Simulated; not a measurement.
The inner images of a band of C2H3OSi (7 atoms, charge -1, multiplicity 1) are given out of order.

All numbers below come from RKS B3LYP/6-31G* in the program.

Initial state:

```xyz
7
Properties=species:S:1:pos:R:3
C -0.752 1.226 -0.273
C 0.009 0.339 0.350
Si 1.028 -0.719 1.308
O 1.212 -2.137 0.282
H -0.361 2.011 -0.945
H -1.853 1.268 -0.183
H 0.717 -1.988 -0.539
```

Final state:

```xyz
7
Properties=species:S:1:pos:R:3
C -0.849 1.438 -0.257
C -0.123 0.415 0.164
Si 0.876 -0.782 0.951
O 0.960 -2.119 -0.196
H -0.442 2.284 -0.838
H -1.934 1.538 -0.077
H 1.512 -2.774 0.254
```

Q: Put them in order from the first end to the last, with their energies above the first end.
A.
```xyz
7
Properties=species:S:1:pos:R:3
C -0.841 1.418 -0.250
C -0.104 0.422 0.214
Si 0.889 -0.780 1.003
O 0.792 -2.173 -0.081
H -0.449 2.198 -0.924
H -1.913 1.556 -0.027
H 1.626 -2.641 0.066
```
B.
```xyz
7
Properties=species:S:1:pos:R:3
C -0.805 1.318 -0.269
C -0.073 0.341 0.249
Si 0.936 -0.732 1.206
O 0.958 -2.288 0.368
H -0.440 2.038 -1.022
H -1.858 1.501 0.007
H 1.283 -2.179 -0.538
```
C.
```xyz
7
Properties=species:S:1:pos:R:3
C -0.834 1.389 -0.251
C -0.084 0.411 0.234
Si 0.924 -0.759 1.059
O 0.728 -2.231 0.092
H -0.472 2.113 -0.999
H -1.885 1.559 0.032
H 1.624 -2.482 -0.168
```
D.
```xyz
7
Properties=species:S:1:pos:R:3
C -0.825 1.352 -0.256
C -0.081 0.383 0.255
Si 0.936 -0.747 1.134
O 0.781 -2.273 0.238
H -0.467 2.054 -1.027
H -1.871 1.538 0.036
H 1.527 -2.308 -0.380
```
E.
```xyz
7
Properties=species:S:1:pos:R:3
C -0.783 1.275 -0.276
C -0.038 0.325 0.274
Si 0.962 -0.723 1.264
O 1.140 -2.229 0.368
H -0.405 2.028 -0.990
H -1.859 1.410 -0.064
H 0.983 -2.086 -0.577
```

A: E (+0.9 kcal/mol), B (+3.2 kcal/mol), D (+4.4 kcal/mol), C (+3.8 kcal/mol), A (+2.7 kcal/mol).

Time of the run: 100 s on 1 thread of Intel(R) Xeon(R) 6975P-C (Granite Rapids), on a shared host, peak memory 0.24 GiB.
